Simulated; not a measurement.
The numbers below are computed, except where a source is named.
Task: Ionisation of the curium ion Cm+, [Rn] 5f7 7s2, to Cm2+, [Rn] 5f8, under several functionals. Scalar-relativistic Kohn-Sham, spin-polarised, spherical densities, finite nucleus; open shells are filled with parallel spins first (spin-orbit coupling, left out, can overturn this in heavy ions); a radial shooting solver on a logarithmic mesh with Libxc functionals. Known Delta-SCF values: LDA (Slater exchange, Perdew-Zunger correlation) 12.085 eV. What does PBEsol give, and what is its highest occupied eigenvalue?

Result: 11.832 eV by Delta-SCF; the 7s eigenvalue is -10.267 eV. NIST: 12.4 eV (semi-empirical).

Time and hardware: 12 timed runs behind this needed 0.3 to 0.41 s of wall time each (median 0.34 s), on one thread (processor not recorded).
